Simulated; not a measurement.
The technetium ion Tc2.5+, 40.5 electrons, occupied as [Kr] 4d(up 4, down 0.5) (fractional occupations, a model configuration). All-electron calculation, scalar-relativistic Kohn-Sham, PBE, spin-polarised, spherical densities, finite nucleus; Fermi nuclear charge, rms radius 4.4112 fm. Program: a radial shooting solver on a logarithmic mesh with Libxc functionals.

X-ray form factor f0, the Fourier transform of the density (f0(0) = 40.5):

| sin(theta)/lambda (1/angstrom) | f0 (electrons) |
|---|---|
| 0.05 | 39.986 |
| 0.1 | 38.550 |
| 0.15 | 36.461 |
| 0.2 | 34.041 |
| 0.25 | 31.565 |
| 0.3 | 29.221 |
| 0.4 | 25.253 |
| 0.5 | 22.268 |
| 0.6 | 19.993 |
| 0.8 | 16.464 |
| 1 | 13.460 |
| 1.25 | 10.351 |
| 1.5 | 8.161 |
| 2 | 5.944 |

Cost: the calculation behind this needed 0.15 s on one thread (processor not recorded).
